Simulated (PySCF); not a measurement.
Compound: C2H4N2O2Si.
Atom-mapped SMILES: `[OH:1][SiH2:2][c:3]1[n:4][cH:5][o:6][n:7]1` (hydrogens: H8 on O1; H9, H10 on Si2; H11 on C5)

Computed by this run: PySCF 2.14.0, PBE0-D3(BJ)/def2-SVP geometry optimisation, gas phase; density fitting, grid level 1; the optimiser is geomeTRIC in internal coordinates, started from a GFN2-xTB structure with every atom displaced at random (about 0.01 Å).

Step 0: E = -17067.3830 eV
```
atom  x, y, z in Å  |  force x, y, z in eV/Å
O1     -1.9332   -0.6637    1.2449   -1.656   0.594  -0.362
Si2    -1.2615    0.2452    0.0769    0.458   0.185   0.351
C3      0.5728   -0.1180    0.1047    2.337  -0.173  -0.028
N4      1.5610    0.4548   -0.7148   -2.341   0.690  -0.610
C5      2.6266   -0.1027   -0.3364    0.262  -0.371   0.710
O6      2.4638   -0.9563    0.6674    0.015  -0.158   0.025
N7      1.1389   -0.9643    0.9450   -1.132   0.030   0.118
H8     -1.4273   -1.2252    1.7836    1.191  -1.164   1.095
H9     -1.4532    1.6704    0.3963   -0.053   0.326  -0.180
H10    -1.7833   -0.1640   -1.2096   -0.284   0.013  -0.801
H11     3.6038    0.0712   -0.7077    1.203   0.028  -0.318
```

Step 1: E = -17067.5701 eV
```
atom  x, y, z in Å  |  force x, y, z in eV/Å
O1     -1.9336   -0.7049    1.2850    0.179  -0.318   0.372
Si2    -1.2646    0.2355    0.1022    0.035   0.087  -0.236
C3      0.5943   -0.0934    0.1041   -0.185  -0.090  -0.007
N4      1.5318    0.4771   -0.7229    0.363  -0.062   0.088
C5      2.6226   -0.1006   -0.3255   -0.114   0.125  -0.115
O6      2.4359   -0.9731    0.6557    0.084  -0.030   0.056
N7      1.0946   -0.9683    0.9376    0.038   0.042  -0.006
H8     -1.3376   -1.2534    1.8250   -0.218   0.353  -0.381
H9     -1.4878    1.6902    0.3198   -0.009   0.002   0.128
H10    -1.7956   -0.1020   -1.2505    0.000  -0.083   0.078
H11     3.6485    0.0404   -0.6803   -0.173  -0.027   0.021
```

Task: Estimate the geometry and energy of step 2. (The exact step hangs on the optimiser's Hessian estimate; all steps are aligned on step 1, rigid shifts and turns removed.)

Result: E = -17067.5828 eV, largest force 0.175 eV/Å
```
atom  x, y, z in Å  |  force x, y, z in eV/Å
O1     -1.9164   -0.7084    1.2811   -0.066  -0.095   0.131
Si2    -1.2715    0.2406    0.0922    0.010   0.111  -0.135
C3      0.5886   -0.0872    0.0932    0.088  -0.032   0.081
N4      1.5437    0.4803   -0.7196    0.098  -0.104  -0.055
C5      2.6222   -0.1085   -0.3167   -0.006   0.150  -0.035
O6      2.4290   -0.9698    0.6728   -0.114  -0.008  -0.024
N7      1.0840   -0.9547    0.9389   -0.070  -0.037   0.045
H8     -1.2901   -1.2384    1.7884    0.031   0.041  -0.058
H9     -1.5062    1.6895    0.3425    0.014  -0.013   0.037
H10    -1.8189   -0.1121   -1.2470    0.013  -0.027   0.015
H11     3.6438    0.0160   -0.6757    0.000   0.013  -0.001
```

The energy changes by -0.0127 eV. The first-order estimate −F·Δx gives -0.0234 eV and the mean of the old and new forces, exact on a quadratic surface, -0.0133 eV. The step makes an angle of 74° with the force vector and moves no atom by more than 0.062 Å.

The cost below is that of the whole optimisation. On one thread, Intel Xeon Platinum 8175M at 2.50 GHz (x86_64), no GPU, shared host with 96 logical CPUs at a one-minute load of 34, this took 78 s wall and 0.51 GiB of memory at its peak.
